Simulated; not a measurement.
Results of a calculation; reference values are marked as such.
Species: Ca+. Configuration: [Ar] 4s1. Level of theory: scalar-relativistic Kohn-Sham, Wu-Cohen GGA, spin-unpolarised, spherical densities, point nucleus (a radial shooting solver on a logarithmic mesh with Libxc functionals).

Local quantities along the radius. ELF = 1/(1 + alpha^2) is the electron localisation function; alpha = (tau - tau_W)/tau_unif compares the Pauli kinetic energy density with that of the uniform gas. tau is taken from the large components.

```
   r/bohr * ELF (the largest magnitude, 1, reaches the edge; | marks zero)
 0.003308 |                                                      *
 0.004377 |                                                      *
 0.005745 |                                                      *
  0.00754 |                                                      *
 0.009977 |                                                      *
   0.0131 |                                                      *
  0.01719 |                                                      *
  0.02274 |                                                      *
  0.02985 |                                                      *
  0.03918 |                                                      *
  0.05184 |                                                    *
  0.06805 |                                              *
  0.09004 |                           *
   0.1182 |              *
   0.1551 |                  *
   0.2053 |                                    *
   0.2694 |                                             *
   0.3536 |                                             *
   0.4679 |                        *
   0.6142 |     *
   0.8061 |                         *
    1.067 |                                               *
      1.4 |                                              *
    1.838 |                            *
    2.431 |    *
    3.192 |        *
    4.189 |                                               *
    5.543 |                                                      *
    7.275 |                                                      *
     9.55 |                                                      *
```

On this mesh the ELF has minima near r = 0.12, 0.61, 2.8 bohr, which separate the shells, and maxima near 0.31 (0.85), 1.2 (0.88).

The run behind this needed 0.11 s (wall time) on one thread of Arm Neoverse N1. The host was shared with other jobs, which can slow a run.
